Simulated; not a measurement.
Task: All-electron atom: Fr3.5+ in [Xe] 4f14 5d9.5 6s2 6p4 (fractional occupations, a model configuration). All-electron calculation, scalar-relativistic Kohn-Sham, PBE, spin-unpolarised, spherical densities, point nucleus. Program: a radial shooting solver on a logarithmic mesh with Libxc functionals. Some entries of the table are withheld. Estimate them.

| orbital | occ. | eigenvalue (hartree) | <r^2> (bohr^2) |
|---|---|---|---|
| 1s | 2 | (1) | 0.0003051 |
| 2s | 2 | -683.2469 | 0.004594 |
| 2p | 6 | -577.4859 | 0.004005 |
| 3s | 2 | -169.6019 | 0.02945 |
| 3p | 6 | -139.8095 | 0.03102 |
| 3d | 10 | -111.8034 | 0.02575 |
| 4s | 2 | (2) | 0.1382 |
| 4p | 6 | -32.35324 | 0.1597 |
| 4d | 10 | -21.81684 | 0.1763 |
| 4f | 14 | -10.37965 | 0.1861 |
| 5s | 2 | -9.53289 | 0.6259 |
| 5p | 6 | -6.64589 | 0.8007 |
| 5d | 9.5 | -3.46205 | 1.187 |
| 6s | 2 | -2.26269 | 3.136 |
| 6p | 4 | (3) | 4.538 |

Result: 
(1) 1s eigenvalue (hartree): -3728.554
(2) 4s eigenvalue (hartree): -42.10056
(3) 6p eigenvalue (hartree): -1.57824

Cost: the calculation behind this needed 0.17 s of wall time on one thread (processor not recorded).
